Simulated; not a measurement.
All-electron atom: Rg in [Rn] 5f14 6d10 7s1 (a chosen configuration; the ground configuration is not known).

All-electron calculation, scalar-relativistic Kohn-Sham, PBE, spin-unpolarised, spherical densities, finite nucleus; Fermi nuclear charge, rms radius 6.05 fm (estimated from 0.836 A^(1/3) + 0.57 fm). Program: a radial shooting solver on a logarithmic mesh with Libxc functionals.

Energy parts (eV):
part                       energy
total                 -1245768.54
kinetic                1635539.94
electron-nucleus      -3308580.65
Hartree                 445529.20
exchange-correlation    -18257.02

Orbitals (lengths in bohr, moments of r in powers of bohr; r(90%) holds 90 % of the orbital's charge):
| orbital | occ. | eigenvalue (eV) | r(90%) | <1/r> | <r^4> | <r> |
|---|---|---|---|---|---|---|
| 1s | 2 | -187480.3 | 0.0190 | 182.7 | 6.596e-08 | 0.009982 |
| 2s | 2 | -37987.13 | 0.0663 | 43.15 | 8.079e-06 | 0.04190 |
| 2p | 6 | -28732.37 | 0.0692 | 30.99 | 9.642e-06 | 0.04205 |
| 3s | 2 | -10147.87 | 0.161 | 15.41 | 0.0002874 | 0.1093 |
| 3p | 6 | -7675.386 | 0.178 | 12.12 | 0.0004212 | 0.1187 |
| 3d | 10 | -6143.173 | 0.169 | 10.92 | 0.0003394 | 0.1095 |
| 4s | 2 | -2876.133 | 0.333 | 6.739 | 0.005375 | 0.2332 |
| 4p | 6 | -2075.816 | 0.376 | 5.502 | 0.008655 | 0.2612 |
| 4d | 10 | -1492.667 | 0.397 | 4.924 | 0.01054 | 0.2697 |
| 4f | 14 | -947.0698 | 0.390 | 4.566 | 0.009657 | 0.2564 |
| 5s | 2 | -732.7721 | 0.649 | 3.186 | 0.07851 | 0.4614 |
| 5p | 6 | -467.4592 | 0.754 | 2.612 | 0.1429 | 0.5331 |
| 5d | 10 | -256.3648 | 0.868 | 2.227 | 0.2478 | 0.6026 |
| 5f | 14 | -63.1255 | 1.10 | 1.779 | 0.6558 | 0.7299 |
| 6s | 2 | -125.8183 | 1.34 | 1.436 | 1.427 | 0.9508 |
| 6p | 6 | -56.1113 | 1.71 | 1.096 | 3.812 | 1.199 |
| 6d | 10 | -6.3660 | 2.89 | 0.7032 | 32.97 | 1.860 |
| 7s | 1 | -8.3199 | 3.81 | 0.4939 | 92.76 | 2.575 |

The highest occupied level is 6d at -6.366 eV. Summed over all electrons, <r^2> = 78.30 bohr^2, which gives a Langevin (diamagnetic) susceptibility term of -62 x 10^-6 cm^3/mol. The electron density at the nucleus is 3.697e+07 e/bohr^3 (large components only). The density falls to 0.001 e/bohr^3 at r = 4.35 bohr.

Time and hardware: the run behind this took 0.27 s on one thread (processor not recorded).
